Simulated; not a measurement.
Two members of one family (Series SiHX3), computed with an electronic-structure code in the gas phase; def2 core potentials for I, no spin–orbit coupling. Binding counts from free atoms in the multiplicity of their measured ground term, without zero-point energy. The structures are stationary points that may keep the symmetry of their start.

First: SiHI3 (singlet, charge 0, r2SCAN-D4/def2-SVP geometry).

```xyz
5

Si   -0.0987   -0.1206   -0.0315
H    -1.0218   -1.2433   -0.3314
I    -0.7314    0.8271    2.1332
I    -0.3285    1.5442   -1.8100
I     2.1804   -1.0074    0.0397
```

```tsv
level	HOMO (eV)	LUMO (eV)	gap (eV)	binding per atom (eV)
PBE-D4/def2-SVP	-6.48	-2.88	3.59	2.45
PBE-D4/def2-TZVP	-6.55	-2.93	3.61	2.49
BLYP-D4/def2-TZVP	-6.35	-2.83	3.52	2.37
B97M-V/def2-TZVP	-6.83	-2.67	4.16	2.40
PBE0-D4/def2-SVP	-7.64	-2.17	5.47	2.40
```

Second: SiHBr3 (singlet, charge 0, r2SCAN-D4/def2-SVP geometry).

Cartesian coordinates in Å:
```
Si -0.023 0.072 -0.113
H -0.270 0.863 -1.338
Br -0.407 1.349 1.653
Br 2.083 -0.609 -0.109
Br -1.383 -1.674 -0.093
```

**Question.** Estimate the same table for the second.

**Answer.** 
| level | HOMO (eV) | LUMO (eV) | gap (eV) | binding per atom (eV) |
| --- | --- | --- | --- | --- |
| PBE-D4/def2-SVP | -7.16 | -1.86 | 5.30 | 2.85 |
| PBE-D4/def2-TZVP | -7.31 | -2.10 | 5.22 | 2.88 |
| BLYP-D4/def2-TZVP | -7.12 | -2.00 | 5.12 | 2.76 |
| B97M-V/def2-TZVP | -7.74 | -1.77 | 5.97 | 2.84 |
| PBE0-D4/def2-SVP | -8.51 | -1.01 | 7.50 | 2.81 |

Time and hardware: 18 timed runs behind this (inputs of 5 atoms) took 1.6 to 31 s of wall time each (median 8 s), on 4 threads of Intel Xeon at 2.5 GHz. For example: PBE-D4/def2-SVP single point (2 runs), 1.6 to 4.6 s each; r2SCAN-D4/def2-SVP relaxation (2 runs), 7.5 to 31 s each. The times give a sense of scale, and aren't a controlled comparison. The hosts were shared, so the times are rough. The program was a development build.
